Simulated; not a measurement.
Species: Cm9+. Configuration: [Hg] 5f5 6p2 (the NIST ground configuration).

Method: Dirac Kohn-Sham, PBE, spin-unpolarised, spherical densities, finite nucleus; open shells fill j = l - 1/2 first; Fermi nuclear charge, rms radius 5.8153 fm; computed with a radial shooting solver on a logarithmic mesh with Libxc functionals.

Energy parts (hartree):
total: -31319.7772
kinetic: 39242.1732
electron-nucleus: -81240.1332
Hartree: 11191.7850
exchange-correlation: -513.6022

Orbitals (lengths in bohr, moments of r in powers of bohr; r(90%) holds 90 % of the orbital's charge):
orbital  occ.  eigenvalue (hartree)       <r^4>  r(90%)      <r>   <1/r>
1s1/2       2             -4721.892   1.560e-07  0.0238  0.01281   132.4
2s1/2       2             -900.3392  0.00002069  0.0840  0.05290   33.81
2p1/2       2             -870.7372  0.00001164  0.0724  0.04254   33.83
2p3/2       4             -696.5779  0.00002368  0.0868  0.05333   23.94
3s1/2       2             -233.9412   0.0007343   0.204   0.1380   12.25
3p1/2       2             -220.1898   0.0006162   0.196   0.1292   12.17
3p3/2       4             -179.6133    0.001032   0.223   0.1486   9.547
3d3/2       4             -157.7408   0.0006460   0.199   0.1278   9.451
3d5/2       6             -149.7112   0.0007467   0.206   0.1334   8.946
4s1/2       2             -64.59403     0.01457   0.428   0.2987   5.257
4p1/2       2             -58.26326     0.01464   0.429   0.2961   5.151
4p3/2       4             -47.45257     0.02323   0.481   0.3336   4.252
4d3/2       4             -37.36459     0.02375   0.486   0.3285   4.077
4d5/2       6             -35.40471     0.02690   0.501   0.3395   3.899
4f5/2       6             -22.12479     0.02655   0.501   0.3247   3.649
4f7/2       8             -21.59528     0.02818   0.508   0.3301   3.583
5s1/2       2             -18.23438      0.2464   0.864   0.6131   2.368
5p1/2       2             -15.68198      0.2881   0.900   0.6336   2.259
5p3/2       4             -12.97202      0.4562    1.01   0.7114   1.923
5d3/2       4              -9.19686      0.7014    1.13   0.7803   1.714
5d5/2       6              -8.78465      0.7963    1.17   0.8057   1.647
6s1/2       2              -6.25262       4.238    1.76    1.259   1.075
6p1/2       2              -5.39379       5.669    1.90    1.350  0.9935
6p3/2       0              -4.78182       8.546    2.10    1.500  0.8733
5f5/2       5              -4.61670       2.478    1.56    1.032   1.248
5f7/2       0              -4.54974       2.627    1.58    1.048   1.227

The highest occupied level is 5f5/2 at -125.63 eV. The configuration is held as typed, so some empty levels lie below it. The electron density at the nucleus is 8.672e+06 e/bohr^3. For comparison, the ionisation energy in NIST's Atomic Spectra Database is 144 eV (theoretical). In exact Kohn-Sham theory the highest level is minus the ionisation energy, but local and semilocal functionals leave it too shallow, through self-interaction and a potential that decays too fast; potentials with the right tail come closer. The density falls to 0.001 e/bohr^3 at r = 2.66 bohr. Summed over all electrons, <r^2> = 29.27 bohr^2, which gives a Langevin (diamagnetic) susceptibility term of -23.2 x 10^-6 cm^3/mol.

Beside tabulated values, note that spin-unpolarised runs miss the spin-polarisation part of the exchange energy of open shells.

Cost: the run behind this took 0.16 s on one thread (processor not recorded).
